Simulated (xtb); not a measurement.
C$_{7}$H$_{15}$, charge +1, singlet, from a rough starting geometry (a state made from the parent by changing its charge); GFN2-xTB in xtb.

Here is a job for xtb.
```
$ xtb mol.xyz --gfn 2 --chrg 1 --opt vtight --json

# file mol.xyz
22

C      3.68128726     0.11156253     0.31814972
C      2.36032190    -0.15124469    -0.39061626
C      1.14274710    -0.07518645     0.68332294
C     -0.05830545    -0.54923553     0.21463391
C     -1.30602641    -0.08696552     0.50556387
C     -2.16802105     0.12239080    -0.77507520
C     -3.63833380     0.47437852    -0.41263819
H      3.95425365    -0.78827189     0.96534352
H      3.74008926     1.05665593     0.85205602
H      4.49307756     0.15340337    -0.41179690
H      2.21790782     0.68147569    -1.04516605
H      2.35291585    -1.14705752    -0.86686759
H      1.51581975    -0.83462981     1.40445382
H      1.11714742     0.86828484     1.13717313
H     -0.02129362    -1.52747738    -0.51836614
H     -1.28443388     0.89436289     1.04482907
H     -1.87501197    -0.81097712     1.05081693
H     -1.80792686     0.88077412    -1.35182678
H     -2.23313158    -0.80376225    -1.37859203
H     -3.69497246     1.34819141     0.16870150
H     -4.27853638     0.70059445    -1.26750204
H     -4.14647307    -0.35046644     0.09656733
```

Task: Predict the main parts of the log of this xtb run.

Result: 
```
   ID    Z sym.   atoms
    1    6 C      1-7
    2    1 H      8-22

           -------------------------------------------------
          |                Calculation Setup                |
           -------------------------------------------------

           -------------------------------------------------
          |                 G F N 2 - x T B                 |
           -------------------------------------------------

          ...................................................
          :                      SETUP                      :
          :.................................................:
          :  # basis functions                  43          :
          :  # atomic orbitals                  43          :
          :  # shells                           29          :
          :  # electrons                        42          :
          :  max. iterations                   250          :
          :  Hamiltonian                  GFN2-xTB          :
          :  restarted?                      false          :
          :  GBSA solvation                  false          :
          :  PC potential                    false          :
          :  electronic temp.          300.0000000     K    :
          :  accuracy                    1.0000000          :
          :  -> integral cutoff          0.2500000E+02      :
          :  -> integral neglect         0.1000000E-07      :
          :  -> SCF convergence          0.1000000E-05 Eh   :
          :  -> wf. convergence          0.1000000E-03 e    :
          :  Broyden damping             0.4000000          :
          :  net charge                          1          :
          :  unpaired electrons                  0          :
          ...................................................

 iter      E             dE          RMSdq      gap      omega  full diag
   1    -22.3806348 -0.223806E+02  0.370E+00    4.02       0.0  T
   2    -22.4747252 -0.940904E-01  0.198E+00    1.57       1.0  T
   3    -22.4898236 -0.150984E-01  0.142E+00    2.52       1.0  T
   4    -22.5009778 -0.111542E-01  0.267E-01    1.75       1.0  T
   5    -22.5018465 -0.868723E-03  0.854E-02    1.85       1.0  T
   6    -22.5018573 -0.107868E-04  0.336E-02    1.85       1.0  T
   7    -22.5018581 -0.788698E-06  0.647E-03    1.86       3.3  T
   8    -22.5018582 -0.183184E-06  0.222E-03    1.86       9.6  T
   9    -22.5018583 -0.286504E-07  0.478E-04    1.86      44.6  T
  10    -22.5018583 -0.908706E-09  0.196E-04    1.86     108.9  T

   *** convergence criteria satisfied after 10 iterations ***

         :::::::::::::::::::::::::::::::::::::::::::::::::::::
         ::                     SUMMARY                     ::
         :::::::::::::::::::::::::::::::::::::::::::::::::::::
         :: total energy             -22.124417567900 Eh    ::
         :: gradient norm              0.185827909800 Eh/a0 ::
         :: HOMO-LUMO gap              1.858397427560 eV    ::
         ::.................................................::
         :: SCC energy               -22.501895599807 Eh    ::
         :: -> isotropic ES            0.087565340828 Eh    ::
         :: -> anisotropic ES         -0.012140861691 Eh    ::
         :: -> anisotropic XC          0.019390967900 Eh    ::
         :: -> dispersion             -0.010421648734 Eh    ::
         :: repulsion energy           0.377478031907 Eh    ::
         :: add. restraining           0.000000000000 Eh    ::
         :: total charge               1.000000000000 e     ::
         :::::::::::::::::::::::::::::::::::::::::::::::::::::

      -----------------------------------------------------------
     |                   =====================                   |
     |                        A N C O P T                        |
     |                   =====================                   |
     |               Approximate Normal Coordinate               |
[...]
 * total energy  :   -22.1562704 Eh     change       -0.2181649E-04 Eh
 * total energy  :   -22.1562930 Eh     change       -0.2258217E-04 Eh
 * total energy  :   -22.1563113 Eh     change       -0.1832096E-04 Eh
 * total energy  :   -22.1563230 Eh     change       -0.1167393E-04 Eh
 * total energy  :   -22.1563293 Eh     change       -0.6304329E-05 Eh
 * total energy  :   -22.1563329 Eh     change       -0.3577769E-05 Eh
 * total energy  :   -22.1563346 Eh     change       -0.1744945E-05 Eh
 * total energy  :   -22.1563363 Eh     change       -0.1677769E-05 Eh
 * total energy  :   -22.1563373 Eh     change       -0.1007948E-05 Eh
 * total energy  :   -22.1563377 Eh     change       -0.4294718E-06 Eh
 * total energy  :   -22.1563379 Eh     change       -0.2053351E-06 Eh
 * total energy  :   -22.1563380 Eh     change       -0.9872944E-07 Eh
   *** GEOMETRY OPTIMIZATION CONVERGED AFTER 37 ITERATIONS ***
         :: total energy             -22.156338048835 Eh    ::
[...]
     6   6 C        3.832    -0.030    21.093     6.534
     7   6 C        3.753    -0.118    22.824     6.813
     8   1 H        0.925     0.058     2.225     2.333
     9   1 H        0.925     0.059     2.207     2.323
    10   1 H        0.925     0.077     2.015     2.220
    11   1 H        0.924     0.073     2.054     2.241
    12   1 H        0.924     0.068     2.105     2.269
    13   1 H        0.922     0.191     1.147     1.675
    14   1 H        0.924     0.113     1.675     2.024
    15   1 H        0.925     0.123     1.588     1.971
    16   1 H        0.925     0.107     1.723     2.052
    17   1 H        0.925     0.121     1.607     1.982
    18   1 H        0.925     0.074     2.037     2.232
    19   1 H        0.925     0.078     2.001     2.212
    20   1 H        0.925     0.075     2.027     2.226
    21   1 H        0.925     0.098     1.802     2.099
    22   1 H        0.925     0.077     2.015     2.220

 Mol. C6AA /au·bohr⁶  :       2884.401380
 Mol. C8AA /au·bohr⁸  :      62457.142371
 Mol. α(0) /au        :         80.586488

Wiberg/Mayer (AO) data.
largest (>0.10) Wiberg bond orders for each atom

 ---------------------------------------------------------------------------
     #   Z sym  total        # sym  WBO       # sym  WBO       # sym  WBO
 ---------------------------------------------------------------------------
     1   6 C    3.985 --     2 C    1.022     8 H    0.985     9 H    0.984
                            10 H    0.973
     2   6 C    3.972 --     1 C    1.022    12 H    0.973    11 H    0.962
                             3 C    0.944
     3   6 C    3.980 --     4 C    1.238     2 C    0.944    14 H    0.940
                            13 H    0.788
     4   6 C    3.839 --     3 C    1.238     5 C    1.223    15 H    0.952
                             6 C    0.143    13 H    0.110
     5   6 C    3.974 --     4 C    1.223    16 H    0.955    17 H    0.937
                             6 C    0.797
     6   6 C    3.951 --     7 C    0.997    18 H    0.977    19 H    0.975
                             5 C    0.797     4 C    0.143
     7   6 C    3.968 --     6 C    0.997    20 H    0.982    22 H    0.982
                            21 H    0.945
     8   1 H    0.997 --     1 C    0.985
     9   1 H    0.996 --     1 C    0.984
    10   1 H    0.992 --     1 C    0.973
    11   1 H    0.994 --     2 C    0.962
    12   1 H    0.995 --     2 C    0.973
    13   1 H    0.954 --     3 C    0.788     4 C    0.110
    14   1 H    0.987 --     3 C    0.940
    15   1 H    0.985 --     4 C    0.952
    16   1 H    0.988 --     5 C    0.955
    17   1 H    0.985 --     5 C    0.937
    18   1 H    0.994 --     6 C    0.977
    19   1 H    0.994 --     6 C    0.975
    20   1 H    0.994 --     7 C    0.982
    21   1 H    0.983 --     7 C    0.945
    22   1 H    0.994 --     7 C    0.982
 ---------------------------------------------------------------------------

Topologies differ in total number of bonds
Writing topology from bond orders to xtbtopo.mol

molecular dipole:
                 x           y           z       tot (Debye)
 q only:       -0.477      -0.487       0.466
   full:       -0.457      -0.612       0.504       2.326
molecular quadrupole (traceless):
                xx          xy          yy          xz          yz          zz
 q only:       13.307      -1.449      -6.909       2.417      -1.274      -6.398
  q+dip:       10.372      -1.100      -4.393       2.414      -0.445      -5.980
   full:       10.651      -1.348      -5.255       2.640      -1.342      -5.396

optimized geometry written to: xtbopt.xyz

           -------------------------------------------------
          | TOTAL ENERGY              -22.156338048835 Eh   |
          | GRADIENT NORM               0.000065698814 Eh/α |
          | HOMO-LUMO GAP               1.637545938999 eV   |
           -------------------------------------------------
```
